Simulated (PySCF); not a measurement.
Basis-set dependence of the electron affinity of Fr

Fr⁻ [Rn] 7s2 (1S) → Fr [Rn] 7s1 (2S). Calculated with PySCF 2.14 from differences of total energies of unrestricted determinants, without spin-orbit coupling. Values in eV.

```
                                                                 basis    Hamiltonian  functions     UHF    LDA   PBE0  MP2 (valence)  CCSD(T) (valence)
                                                       aug-cc-pVDZ-X2C  spin-free X2C         70  -0.061  0.621  0.485          0.234              0.414
                                                          ANO-RCC-VTZP  spin-free X2C         97  -0.472  0.503  0.297         -0.154              0.049
                                                       aug-cc-pVTZ-X2C  spin-free X2C        100  -0.060  0.607  0.469          0.271              0.421
                                                     aug-cc-pwCVTZ-X2C  spin-free X2C        125  -0.060    n/a    n/a          0.275              0.421
aug-cc-pwCVTZ-X2C with one added diffuse shell each of s, p, d, f type  spin-free X2C        141  -0.058    n/a    n/a          0.276              0.422
```

Frozen in the all-electron rows: valence: [Rn].

At CCSD(T) (valence), ANO-RCC-VTZP lies more than 0.3 eV from the median of the rows with comparable relativity. Of these, ANO-RCC-VTZP has no diffuse functions of the l that the added or promoted electron needs.

In most of these bases the highest occupied level of the anion is positive at LDA, PBE0, so the basis helps to hold the electron.
